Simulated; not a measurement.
Mc I, configuration [Rn] 5f14 6d10 7s2 7p3 (a chosen configuration; the ground configuration is not known).

All-electron calculation, scalar-relativistic Kohn-Sham, r2SCAN, spin-polarised, spherical densities, finite nucleus; open shells are filled with parallel spins first (spin-orbit coupling, left out, can overturn this in heavy ions); meta-GGA in the generalised Kohn-Sham scheme; Fermi nuclear charge, rms radius 6.1 fm (estimated from 0.836 A^(1/3) + 0.57 fm). Program: a radial shooting solver on a logarithmic mesh with Libxc functionals.

Energy parts (hartree):
part                        energy
total                  -50433.2695
kinetic                 68448.9726
electron-nucleus      -135919.9503
Hartree                 17755.3807
exchange-correlation     -717.6725

Orbitals (lengths in bohr, moments of r in powers of bohr):
orbital  occ.  eigenvalue (hartree)      <r^2>      <r^4>
1s up       1             -7609.175  0.0001275  5.219e-08
1s down     1             -7609.174  0.0001275  5.219e-08
2s up       1             -1572.313   0.001846  6.219e-06
2s down     1             -1572.313   0.001846  6.219e-06
2p up       3             -1156.862   0.001989  8.056e-06
2p down     3             -1156.862   0.001989  8.056e-06
3s up       1             -425.1769    0.01209  0.0002231
3s down     1             -425.1765    0.01209  0.0002231
3p up       3             -314.5845    0.01490  0.0003486
3p down     3             -314.5841    0.01490  0.0003486
3d up       5             -251.1068    0.01283  0.0002852
3d down     5             -251.1064    0.01283  0.0002852
4s up       1             -123.6696    0.05394   0.004143
4s down     1             -123.6688    0.05394   0.004143
4p up       3             -87.88609    0.06960   0.006991
4p down     3             -87.88541    0.06960   0.006991
4d up       5             -63.67034    0.07531   0.008557
4d down     5             -63.66960    0.07531   0.008557
4f up       7             -41.73787    0.06768   0.007661
4f down     7             -41.73715    0.06768   0.007660
5s up       1             -33.14231     0.2073    0.05938
5s down     1             -33.14019     0.2073    0.05938
5p up       3             -21.23985     0.2813     0.1108
5p down     3             -21.23832     0.2813     0.1108
5d up       5             -12.30547     0.3577     0.1861
5d down     5             -12.30370     0.3577     0.1860
5f up       7              -4.16576     0.4975     0.4027
5f down     7              -4.16319     0.4974     0.4027
6s up       1              -6.55998     0.8324     0.9658
6s down     1              -6.55480     0.8332     0.9681
6p up       3              -3.21591      1.304      2.446
6p down     3              -3.21467      1.304      2.437
6d up       5              -0.81733      2.518      10.50
6d down     5              -0.80688      2.419      9.339
7s up       1              -0.71569      4.947      37.22
7s down     1              -0.66065      4.555      30.83
7p up       3              -0.18879      11.70      222.8

The highest occupied level is 7p up at -5.137 eV. The electron density at the nucleus is 5.382e+07 e/bohr^3 (large components only). Summed over all electrons, <r^2> = 93.91 bohr^2, which gives a Langevin (diamagnetic) susceptibility term of -74.4 x 10^-6 cm^3/mol.

Run time: the calculation behind this took 0.38 s (wall time) on one thread (processor not recorded).
